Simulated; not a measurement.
Values are calculated unless marked as measured or tabulated.
Fm+, configuration [Rn] 5f12 7s1.

Code: a radial shooting solver on a logarithmic mesh with Libxc functionals. Model: Dirac Kohn-Sham, SOGGA, spin-unpolarised, spherical densities, finite nucleus; open shells fill j = l - 1/2 first; Fermi nuclear charge, rms radius 5.89 fm (estimated from 0.836 A^(1/3) + 0.57 fm).

Energy parts (hartree):
total: -34872.0322
kinetic: 44873.4427
electron-nucleus: -92029.3374
Hartree: 12835.6128
exchange-correlation: -551.7504

Orbitals (lengths in bohr, moments of r in powers of bohr; r(90%) holds 90 % of the orbital's charge):
orbital  occ.  eigenvalue (hartree)       <r^4>  r(90%)  small-component weight
1s1/2       2             -5222.048   1.243e-07  0.0225                1.55e-01
2s1/2       2             -1007.811  0.00001610  0.0789                3.72e-02
2p1/2       2             -976.3076   8.909e-06  0.0677                3.75e-02
2p3/2       4             -761.5736  0.00001968  0.0828                3.05e-02
3s1/2       2             -261.0970   0.0005717   0.192                1.29e-02
3p1/2       2             -246.3176   0.0004752   0.184                1.29e-02
3p3/2       4             -195.7723   0.0008440   0.212                1.08e-02
3d3/2       4             -172.4306   0.0005222   0.188                1.07e-02
3d5/2       6             -162.7145   0.0006115   0.196                1.03e-02
4s1/2       2             -69.72725     0.01114   0.400                4.85e-03
4p1/2       2             -62.81994     0.01106   0.400                4.75e-03
4p3/2       4             -49.09607     0.01840   0.454                3.95e-03
4d3/2       4             -38.16528     0.01838   0.456                3.74e-03
4d5/2       6             -35.72815     0.02101   0.471                3.55e-03
4f5/2       6             -21.31841     0.01955   0.464                3.21e-03
4f7/2       8             -20.64150     0.02082   0.472                3.13e-03
5s1/2       2             -16.16207      0.1815   0.800                1.69e-03
5p1/2       2             -13.29975      0.2091   0.830                1.58e-03
5p3/2       4              -9.74069      0.3534   0.946                1.28e-03
5d3/2       4              -5.54598      0.5461    1.06                1.06e-03
5d5/2       6              -5.02008      0.6376    1.10                9.91e-04
6s1/2       2              -2.43243       4.534    1.79                4.03e-04
6p1/2       2              -1.58429       7.433    2.03                3.20e-04
6p3/2       4              -1.04629       16.11    2.46                2.17e-04
5f5/2       6              -0.46262       5.351    1.78                5.20e-04
5f7/2       6              -0.39072       6.830    1.87                4.89e-04
7s1/2       1              -0.34597       287.7    5.10                4.74e-05

The highest occupied level is 7s1/2 at -9.414 eV. The density falls to 0.001 e/bohr^3 at r = 4.36 bohr. Summed over all electrons, <r^2> = 67.21 bohr^2, which gives a Langevin (diamagnetic) susceptibility term of -53.2 x 10^-6 cm^3/mol.

Time and hardware: the run behind this needed 0.28 s (wall time) on one thread (processor not recorded).
